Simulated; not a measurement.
Results of a calculation; reference values are marked as such.
Species: Ba+. Configuration: [Xe] 6s1 (the NIST ground configuration). Level of theory: Dirac Kohn-Sham, OLYP, spin-unpolarised, spherical densities, point nucleus (a radial shooting solver on a logarithmic mesh with Libxc functionals).

Spin-orbit splittings of the eigenvalues, e(l+1/2) - e(l-1/2), with zeta = 2 splitting/(2l+1) and mean radii in bohr:

\begin{tabular}{lrrrrr}
shell & occ. & splitting (eV) & zeta (eV) & <r> j=l-1/2 & <r> j=l+1/2 \\ \hline
2p & 6 & 381.6 & 254.4 & 0.09193 & 0.09792 \\
3p & 6 & 73.87 & 49.24 & 0.2814 & 0.2933 \\
3d & 10 & 15.78 & 6.310 & 0.2641 & 0.2678 \\
4p & 6 & 15.42 & 10.28 & 0.6962 & 0.7233 \\
4d & 10 & 2.629 & 1.051 & 0.7929 & 0.8028 \\
5p & 6 & 2.105 & 1.403 & 1.846 & 1.926 \\
\end{tabular}

Time and hardware: the run behind this needed 0.12 s on one thread (processor not recorded).
